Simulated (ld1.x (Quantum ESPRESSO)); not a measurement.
## Configuration tests for magnesium (Mg) (ultrasoft)

ld1.x (Quantum ESPRESSO) 7.5 input, shortened:

```
&input
   title='Mg', zed=12., rel=1, dft='PZ', iswitch=3,
   config='[Ne] 3s2 3p0 3d-2'
 /
 &inputp
   pseudotype=3, tm=.true., lloc=-1, rcloc=1.00,
   nlcc=.false.,
   which_augfun='PSQ', rmatch_augfun=1.10
 /
6
2S  1  0   2.00   0.00  1.35  1.45  0.0
3S  2  0   2.00   0.00  1.35  1.45  0.0
2P  2  1   6.00   0.00  1.05  1.20  0.0
3P  3  1   0.00   0.00  1.05  1.20  0.0
3D  3  2  -2.00   0.25  1.00  1.20  0.0
3D  3  2  -2.00   2.15  1.00  1.20  0.0
 &test
   configts(1)='2s2 2p6 3s2 3p0'
 /
```

Energies are relative to the spin-unpolarised reference configuration 2s2 2p6 3s2 3p0; without spin polarisation the order of configurations can differ from experiment. Not all tests gave a result: test run stopped at test 5 of 9 (negative norm?).

Its overlap operator is not positive definite in a basis up to 400 Ry (lowest eigenvalue s -0.53), so the file is unfit for use: the generalised eigenproblem breaks down once the basis is large enough, and its test numbers describe a broken file.

```
valence configuration  charge  ΔE all-electron (eV)  error AE − PS (meV)
      2s2 2p6 3s1 3p0      +1                 8.074                 +0.4
      2s2 2p6 3s0 3p0      +2                23.122                 +0.4
    2s2 2p6 3s1.5 3p0    +0.5                 3.192                 +0.1
      2s2 2p6 3s0 3p2       0                 7.269                 -1.6
```

The ghost test of this file was not conclusive.

Run time: the run behind this took 1.1 s of wall time on one thread (processor not recorded).
